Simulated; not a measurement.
Results of a calculation; reference values are marked as such.
Problem. All-electron atom: the mendelevium ion Md4+ in [Rn] 5f11. Level of theory: scalar-relativistic Kohn-Sham, exchange-only r2SCAN, spin-polarised, spherical densities, finite nucleus; open shells are filled with parallel spins first (spin-orbit coupling, left out, can overturn this in heavy ions); meta-GGA in the generalised Kohn-Sham scheme; Fermi nuclear charge, rms radius 5.89 fm (estimated from 0.836 A^(1/3) + 0.57 fm) (a radial shooting solver on a logarithmic mesh with Libxc functionals). Some entries of the table are withheld. Estimate them.

orbital,occ.,eigenvalue (eV),r(max) (bohr),<r> (bohr)
1s down,1,-146414.2,0.006774,0.01181
1s up,1,-146414.2,0.006774,0.01181
2s up,1,-28488.87,0.04153,0.04949
2s down,1,-28488.87,0.04153,0.04949
2p up,3,-22796.98,0.03659,0.04751
2p down,3,-22796.97,0.03659,0.04751
3s up,1,-7453.544,0.1184,0.1280
3s down,1,-7452.824,0.1184,0.1280
3p up,3,-5902.054,0.1236,0.1345
3p down,3,-5901.279,0.1236,0.1345
3d up,5,-4742.752,0.1017,0.1232
3d down,5,-4742.156,0.1017,0.1231
4s up,1,-2041.726,0.2626,0.2746
4s down,1,-2041.393,0.2626,0.2747
4p up,3,-1535.430,0.2851,0.2998
4p down,3,-1535.231,0.2852,0.2999
4d up,5,-1091.177,0.2877,0.3100
4d down,5,-1090.910,0.2877,0.3100
4f up,7,-645.6422,0.2462,0.2996
4f down,7,-645.0435,0.2463,0.2995
5s up,1,-509.4137,0.5350,0.5585
5s down,1,-507.4006,0.5343,0.5575
5p up,3,-347.8880,0.5991,0.6329
5p down,3,-345.1567,0.5981,0.6317
5d up,5,(1),0.6655,0.7270
5d down,5,(2),0.6642,0.7263
6s up,1,-108.9661,1.110,1.203
6s down,1,-106.6948,1.114,1.212
6p up,3,-68.8459,1.332,1.476
6p down,3,-67.4146,1.341,1.491
5f up,7,-52.7412,0.7916,0.9913
5f down,4,-49.7974,0.7922,1.004

Solution. 
(1) 5d up eigenvalue (eV): -194.3263
(2) 5d down eigenvalue (eV): -191.1712

The calculation behind this took 0.29 s of wall time on one thread (processor not recorded).
